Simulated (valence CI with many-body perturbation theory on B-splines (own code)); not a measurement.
**Forbidden lines of Ra³⁷⁺**

Level of theory: relativistic CI+MBPT: five valence electrons over a frozen Dirac-Fock core [Kr] 4d10, a basis of 7 s, 7 p, 7 d, 7 f, 4 g, 2 h functions for each j, with the one-electron correlation potential Σ1 (screened to all orders), the two-electron term Σ2, the three-electron term Σ3, Breit, model QED; selected single and double excitations, second order for the rest (own B-spline code, finite nucleus).

The last digits are not significant, and no measured levels were compared; by estimate large intervals hold to a few tenths of a per cent, small ones and those within an open d or f shell to about a per cent. Core correlation moves these levels by up to 8000 cm⁻¹, and in measured spectra 5 to 20 % of such shifts remained as error; rates that hang on mixing are uncertain with them. Among the levels kept, up to 630 cm⁻¹ of a level comes from second order outside the variational space, and about a tenth of that is noise between levels of different J, which matters for small intervals. Only levels of the ground parity were solved; by the run's estimate the other parity begins above the list, which can be wrong where configurations are misplaced.

Lines 1 to 50 of 120 in falling wavelength, among levels below 29.515 eV, chosen from the decays that carry over 1 % of a level's rate. Wavelengths and rates use the calculated energies. Weak lines are less certain than strong ones. Lines between different terms over intervals too small for the method are left out, as are lines whose strength nearly cancels. Where a level lies close to another of its J and parity, the split of strength between their lines is uncertain.

Levels are named by their leading jj configuration (3d3/2^4 stands for four electrons in 3d with j = 3/2), which in mixed levels can hold well under half, so a name can repeat and another be missing. Letters in brackets count levels of one name in rising energy.

| λ vac (Å) | Upper | Lower | Type | A (s⁻¹) | Branch % |
| --- | --- | --- | --- | --- | --- |
| 22300 | (4f5/2^3 4f7/2^2) J=21/2 | (4f5/2^3 4f7/2^2) J=19/2 | M1 | 1.03e+00 | 100.0 |
| 16200 | (4f5/2^4 4f7/2) J=13/2 | (4f5/2^4 4f7/2) J=11/2 [a] | M1 | 6.45e+00 | 24.3 |
| 12870 | (4f5/2^3 4f7/2^2) J=17/2 [b] | (4f5/2^3 4f7/2^2) J=19/2 | M1 | 1.05e+00 | 2.9 |
| 11620 | (4f5/2^4 4f7/2) J=1/2 | (4f5/2^4 4f7/2) J=3/2 [a] | M1 | 4.74e+01 | 99.0 |
| 9652 | (4f5/2^3 4f7/2^2) J=17/2 [b] | (4f5/2^3 4f7/2^2) J=15/2 [b] | M1 | 1.28e+01 | 35.5 |
| 8771 | (4f5/2^4 4f7/2) J=13/2 | (4f5/2^4 4f7/2) J=15/2 | M1 | 2.00e+01 | 75.6 |
| 7052 | (4f5/2^4 4f7/2) J=11/2 [a] | (4f5/2^4 4f7/2) J=9/2 [a] | M1 | 1.19e+02 | 100.0 |
| 5379 | (4f5/2^4 4f7/2) J=11/2 [b] | (4f5/2^4 4f7/2) J=9/2 [b] | M1 | 1.23e+02 | 7.9 |
| 5225 | (4f5/2^4 4f7/2) J=9/2 [b] | (4f5/2^4 4f7/2) J=7/2 [b] | M1 | 2.07e+02 | 16.8 |
| 4908 | (4f5/2^3 4f7/2^2) J=19/2 | (4f5/2^3 4f7/2^2) J=17/2 [a] | M1 | 1.66e+02 | 100.0 |
| 4357 | (4f5/2^4 4f7/2) J=9/2 [b] | (4f5/2^4 4f7/2) J=11/2 [a] | M1 | 3.72e+01 | 3.0 |
| 3966 | (4f5/2^4 4f7/2) J=3/2 [b] | (4f5/2^3 4f7/2^2) J=5/2 [a] | M1 | 1.20e+02 | 4.3 |
| 3870 | (4f5/2^3 4f7/2^2) J=5/2 [d] | (4f5/2^3 4f7/2^2) J=7/2 [b] | M1 | 1.24e+02 | 1.6 |
| 3706 | (4f5/2^3 4f7/2^2) J=7/2 [b] | (4f5/2^3 4f7/2^2) J=5/2 [b] | M1 | 2.00e+02 | 1.4 |
| 3554 | (4f5/2^3 4f7/2^2) J=17/2 [b] | (4f5/2^3 4f7/2^2) J=17/2 [a] | M1 | 8.96e+00 | 24.8 |
| 3446 | (4f5/2^3 4f7/2^2) J=15/2 [b] | (4f5/2^3 4f7/2^2) J=13/2 [a] | M1 | 3.96e+02 | 8.4 |
| 3218 | (4f5/2^4 4f7/2) J=9/2 [a] | (4f5/2^4 4f7/2) J=7/2 [a] | M1 | 1.65e+03 | 100.0 |
| 3079 | (4f5/2^3 4f7/2^2) J=5/2 [a] | (4f5/2^4 4f7/2) J=7/2 [b] | M1 | 6.04e+02 | 5.2 |
| 3038 | (4f5/2^3 4f7/2^2) J=7/2 [a] | (4f5/2^3 4f7/2^2) J=5/2 [a] | M1 | 3.39e+02 | 2.8 |
| 2903 | (4f5/2^3 4f7/2^2) J=15/2 [b] | (4f5/2^3 4f7/2^2) J=15/2 [a] | M1 | 5.95e+01 | 1.3 |
| 2827 | (4f5/2^4 4f7/2) J=11/2 [b] | (4f5/2^4 4f7/2) J=13/2 | M1 | 1.30e+02 | 8.3 |
| 2706 | (4f5/2^3 4f7/2^2) J=9/2 [b] | (4f5/2^3 4f7/2^2) J=9/2 [a] | M1 | 3.85e+02 | 4.0 |
| 2703 | (4f5/2^3 4f7/2^2) J=3/2 [b] | (4f5/2^4 4f7/2) J=3/2 [b] | M1 | 1.83e+02 | 2.6 |
| 2693 | (4f5/2^4 4f7/2) J=9/2 [b] | (4f5/2^4 4f7/2) J=9/2 [a] | M1 | 3.61e+01 | 2.9 |
| 2691 | (4f5/2^3 4f7/2^2) J=11/2 [b] | (4f5/2^3 4f7/2^2) J=11/2 [a] | M1 | 5.14e+02 | 11.6 |
| 2680 | (4f5/2^4 4f7/2) J=7/2 [b] | (4f5/2^4 4f7/2) J=5/2 | M1 | 1.87e+03 | 57.3 |
| 2587 | (4f5/2^3 4f7/2^2) J=9/2 [c] | (4f5/2^3 4f7/2^2) J=9/2 [a] | M1 | 4.75e+02 | 8.5 |
| 2560 | (4f5/2^3 4f7/2^2) J=13/2 [b] | (4f5/2^3 4f7/2^2) J=13/2 [a] | M1 | 7.80e+01 | 1.9 |
| 2552 | (4f5/2^3 4f7/2^2) J=7/2 [b] | (4f5/2^3 4f7/2^2) J=5/2 [a] | M1 | 2.05e+02 | 1.4 |
| 2450 | (4f5/2^3 4f7/2^2) J=13/2 [b] | (4f5/2^3 4f7/2^2) J=11/2 [a] | M1 | 8.18e+02 | 20.4 |
| 2407 | (4f5/2^4 4f7/2) J=11/2 [b] | (4f5/2^4 4f7/2) J=11/2 [a] | M1 | 4.18e+01 | 2.7 |
| 2324 | (4f5/2^3 4f7/2^2) J=9/2 [b] | (4f5/2^4 4f7/2) J=11/2 [b] | M1 | 4.55e+02 | 4.7 |
| 2310 | (4f5/2^3 4f7/2^2) J=5/2 [c] | (4f5/2^3 4f7/2^2) J=5/2 [b] | M1 | 1.42e+02 | 1.1 |
| 2236 | (4f5/2^3 4f7/2^2) J=9/2 [c] | (4f5/2^4 4f7/2) J=11/2 [b] | M1 | 6.79e+01 | 1.2 |
| 2232 | (4f5/2^3 4f7/2^2) J=17/2 [b] | (4f5/2^3 4f7/2^2) J=15/2 [a] | M1 | 9.37e+00 | 25.9 |
| 2223 | (4f5/2^3 4f7/2^2) J=13/2 [c] | (4f5/2^3 4f7/2^2) J=11/2 [a] | M1 | 7.63e+01 | 1.2 |
| 2204 | (4f5/2^3 4f7/2^2) J=15/2 [a] | (4f5/2^4 4f7/2) J=13/2 | M1 | 8.72e+02 | 12.0 |
| 2201 | (4f5/2^3 4f7/2^2) J=3/2 [b] | (4f5/2^3 4f7/2^2) J=3/2 [a] | M1 | 1.03e+02 | 1.5 |
| 2162 | (4f5/2^3 4f7/2^2) J=7/2 [a] | (4f5/2^4 4f7/2) J=9/2 [b] | M1 | 3.51e+02 | 2.9 |
| 2073 | (4f5/2^3 4f7/2^2) J=5/2 [d] | (4f5/2^3 4f7/2^2) J=3/2 [a] | M1 | 2.06e+03 | 25.9 |
| 2055 | (4f5/2^3 4f7/2^2) J=13/2 [c] | (4f5/2^3 4f7/2^2) J=15/2 [a] | M1 | 2.06e+02 | 3.3 |
| 2038 | (4f5/2^4 4f7/2) J=7/2 [b] | (4f5/2^4 4f7/2) J=7/2 [a] | M1 | 9.68e+02 | 29.7 |
| 1999 | (4f5/2^3 4f7/2^2) J=3/2 [b] | (4f5/2^3 4f7/2^2) J=5/2 [b] | M1 | 1.49e+02 | 2.1 |
| 1969 | (4f5/2^3 4f7/2^2) J=13/2 [a] | (4f5/2^4 4f7/2) J=13/2 | M1 | 4.14e+03 | 59.3 |
| 1967 | (4f5/2^3 4f7/2^2) J=11/2 [b] | (4f5/2^4 4f7/2) J=11/2 [b] | M1 | 3.94e+02 | 8.9 |
| 1893 | (4f5/2^3 4f7/2^2) J=5/2 [d] | (4f5/2^3 4f7/2^2) J=5/2 [b] | M1 | 8.56e+01 | 1.1 |
| 1835 | (4f5/2^3 4f7/2^2) J=13/2 [b] | (4f5/2^4 4f7/2) J=11/2 [b] | M1 | 3.02e+02 | 7.5 |
| 1811 | (4f5/2^3 4f7/2^2) J=11/2 [a] | (4f5/2^4 4f7/2) J=11/2 [a] | M1 | 3.53e+03 | 37.2 |
| 1808 | (4f5/2^4 4f7/2) J=7/2 [a] | (4f5/2^5) J=5/2 | M1 | 8.25e+03 | 100.0 |
| 1802 | (4f5/2^3 4f7/2^2) J=5/2 [c] | (4f5/2^3 4f7/2^2) J=5/2 [a] | M1 | 3.85e+02 | 2.9 |

The run behind this needed 18 min of wall time on one thread of Intel Xeon Platinum 8259CL (Skylake/Cascade Lake). The host was shared, so the time is rough.
